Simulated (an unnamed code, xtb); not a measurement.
**Two structures of C4H8AlFO**

We compare I, `CC/C=C\[O][AlH][F]`, a singlet, with II, a singlet given by its coordinates. Both are isolated molecules in the gas phase, relaxed with B3LYP/def2-SVP; the shapes shown needn't be the lowest conformers.

I (Å):

```xyz
15

C     0.8847   -2.6394    2.0917
C     1.5339   -1.3214    1.6656
C     1.7811   -1.2242    0.1815
C     2.3284   -0.1675   -0.4370
Al    3.0412    2.0554    1.4214
F     3.7665    3.4799    0.9696
O     2.7366    0.9578    0.1783
H     0.7206   -2.6748    3.1799
H    -0.0924   -2.7785    1.6004
H     1.5168   -3.5006    1.8196
H     0.8991   -0.4758    1.9951
H     2.4876   -1.1880    2.2132
H     1.4989   -2.0716   -0.4513
H     2.4837   -0.1558   -1.5226
H     2.6950    1.8305    2.9276
```

II (Å):

```yaml
atoms:
  - { symbol: C, position_ang: [-1.3126, 1.9322, -0.5913] }
  - { symbol: C, position_ang: [-0.6588, -0.0557, 0.6916] }
  - { symbol: C, position_ang: [0.5347, -0.5556, 1.0121] }
  - { symbol: C, position_ang: [0.8080, -1.4522, 2.1786] }
  - { symbol: Al, position_ang: [1.3801, 0.3281, -0.5492] }
  - { symbol: F, position_ang: [1.7583, -0.5855, -1.9074] }
  - { symbol: O, position_ang: [-0.6233, 0.6808, -0.5449] }
  - { symbol: H, position_ang: [-1.1516, 2.3520, -1.5926] }
  - { symbol: H, position_ang: [-0.9258, 2.6260, 0.1731] }
  - { symbol: H, position_ang: [-2.3897, 1.7658, -0.4343] }
  - { symbol: H, position_ang: [-1.6597, -0.1237, 1.1373] }
  - { symbol: H, position_ang: [-0.0814, -1.6374, 2.8054] }
  - { symbol: H, position_ang: [1.5967, -1.0295, 2.8237] }
  - { symbol: H, position_ang: [1.1877, -2.4294, 1.8343] }
  - { symbol: H, position_ang: [2.0791, 1.7473, -0.4731] }
```

Close contacts (Å): C1–O7 1.43, C2–C3 1.33, C2–O7 1.44, C3–C4 1.50, C3–Al5 1.98, Al5–F6 1.68, Al5–O7 2.03, C1–H8 1.10, C1–H9 1.10, C1–H10 1.10, C2–H11 1.10, C4–H12 1.10, C4–H13 1.10, C4–H14 1.10, Al5–H15 1.58.

Quicker runs give these differences E(II) − E(I): GFN2-xTB +40.0 kcal/mol; HF/STO-3G +1.8 kcal/mol (at GFN2-xTB geometries); r2SCAN-D4/def2-SVP +29.7 kcal/mol (at GFN2-xTB geometries).

Q: Estimate E(II) − E(I) at the level CCSD(T)/def2-SVP + ΔMP2/def2-TZVPP.

A: Calculated at CCSD(T)/def2-SVP + ΔMP2/def2-TZVPP: E(II) − E(I) = +29.3 kcal/mol, so structure I lies lower.

Level by level:

```
                             level        geometry  E(II) − E(I) (kcal/mol)  departure from the last row (kcal/mol)  job, with rough time for the two
                          GFN2-xTB        GFN2-xTB                     +40.0                                   +10.6                      optimisation
                         HF/STO-3G        GFN2-xTB                      +1.8                                   −27.6              single point, 0.36 s
                r2SCAN-D4/def2-SVP        GFN2-xTB                     +29.7                                    +0.3               single point, 3.9 s
                    B3LYP/def2-SVP  B3LYP/def2-SVP                     +28.1                                    −1.2                optimisation, 78 s
                       HF/def2-SVP  B3LYP/def2-SVP                     +29.8                                    +0.4           part of the CCSD(T) run
                      MP2/def2-SVP  B3LYP/def2-SVP                     +28.7                                    −0.6           part of the CCSD(T) run
                  CCSD(T)/def2-SVP  B3LYP/def2-SVP                     +27.4                                    −1.9                      single point
CCSD(T)/def2-SVP + ΔMP2/def2-TZVPP  B3LYP/def2-SVP                     +29.3                                                        single point, 73 s
```

None of the levels shown reverses the order. The largest departure from CCSD(T)/def2-SVP + ΔMP2/def2-TZVPP is that of HF/STO-3G, 27.6 kcal/mol. The last row adds to CCSD(T) the change of the MP2 difference between the two basis sets, here +1.9 kcal/mol.

With thermal terms from frequencies at re-optimised GFN2-xTB minima (ideal gas, soft modes damped towards free rotors, one conformer each, 298.15 K, 1 atm): on the last row, ΔE + ΔZPE = +28.0, ΔH = +28.1, ΔG = +28.2 kcal/mol.

The correlated steps freeze 11 core orbitals. Programs: unnamed code, xtb 6.7.1; the last row on 4 threads of Arm Neoverse V1 on a shared host.

Wall times with 15 atoms in the input: unnamed code (10 runs), 0.18 to 47 s each. They ran on 4 threads of Arm Neoverse V1. The times give a sense of scale. The machines were shared, so the times are rough. The unnamed code was a development build.
